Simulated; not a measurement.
Reaction (formal exchange of groups at a B–C bond): `BCS[SiH](F)Cl` + `C=[CH][AlH][F]` → `B[C](=C)[AlH][F]` + `CS[SiH](F)Cl`

Computed with an electronic-structure code on PBE0-D4/def2-TZVP structures; ΔE is electronic, products minus reactants. CCSD(T)/CBS is the MP2 limit (def2-TZVPP, def2-QZVPP) plus CCSD(T) − MP2 in def2-TZVPP, frozen cores. DFT in def2-TZVPP. Each species was taken in one conformer, which may not be the lowest. Close contacts that the SMILES don't draw, and that count in the energies: S···B 2.11 Å in `BCS[SiH](F)Cl`.

CCSD(T)/CBS gives +1.9 kcal/mol.

Q: Another level gave +3.0 kcal/mol. Which?
A. PBE0/def2-TZVPP
B. PBE-D4/def2-TZVPP
C. CAM-B3LYP/def2-TZVPP
D. B2PLYP/def2-TZVPP

A: A. PBE0 3.0, B2PLYP 0.2, PBE-D4 5.1, CAM-B3LYP -0.9 kcal/mol.

Largest T1 diagnostic among the species: 0.012.

From r2SCAN to r2SCAN0 (25 % exact exchange), in def2-TZVPP and without D4, ΔE moves by −0.8 kcal/mol. Leaving LDA and LC-ωPBE aside and taking each functional with its dispersion term where it has one, the values, not all of them listed here, spread over 7.0 kcal/mol, from BHLYP-D4 to PBE-D4. LDA lies +4.6 kcal/mol from PBE without D4. In def2-TZVPP, CCSD(T) changes the Hartree–Fock value by +10.9 kcal/mol (the triples alone add +1.7 kcal/mol) and MP2 changes it by +12.1 kcal/mol.

CCSD(T)/CBS has its own doubt, a few kJ/mol and more with outer-core shells, so smaller differences from it don't rank the levels.

Wall-clock times of runs on species here (8 to 11 atoms): PBE-D4/def2-TZVPP single point (4 runs), 1.4 to 4.1 s each; PBE0-D4/def2-TZVPP single point (4 runs), 1.5 to 6 s each; PBE0-D4/def2-TZVP relaxation (4 runs), 15 to 48 s each; CCSD(T)/def2-TZVPP single point (4 runs), 17 s to 6.4 min each. They ran on 2 to 4 threads of Arm Neoverse V1 or Intel Xeon Platinum 8581C (where recorded). Some hosts were shared, and the program was a development build.
